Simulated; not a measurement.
Results of a calculation; reference values are marked as such.
Species: the thulium ion Tm21+. Configuration: [Kr] 4d10 4f2 (the NIST ground configuration). Code: a radial shooting solver on a logarithmic mesh with Libxc functionals. Model: Dirac Kohn-Sham, PBE, spin-unpolarised, spherical densities, finite nucleus; open shells fill j = l - 1/2 first; Fermi nuclear charge, rms radius 5.2256 fm.

X-ray form factor f0, the Fourier transform of the density (f0(0) = 48):

sin(theta)/lambda (1/angstrom),f0 (electrons)
0.05,47.874
0.1,47.498
0.15,46.882
0.2,46.043
0.25,45.000
0.3,43.779
0.4,40.918
0.5,37.704
0.6,34.375
0.8,28.144
1,23.211
1.25,19.059
1.5,16.470
2,12.995

Cost: the calculation behind this took 0.13 s (wall time) on one thread (processor not recorded).
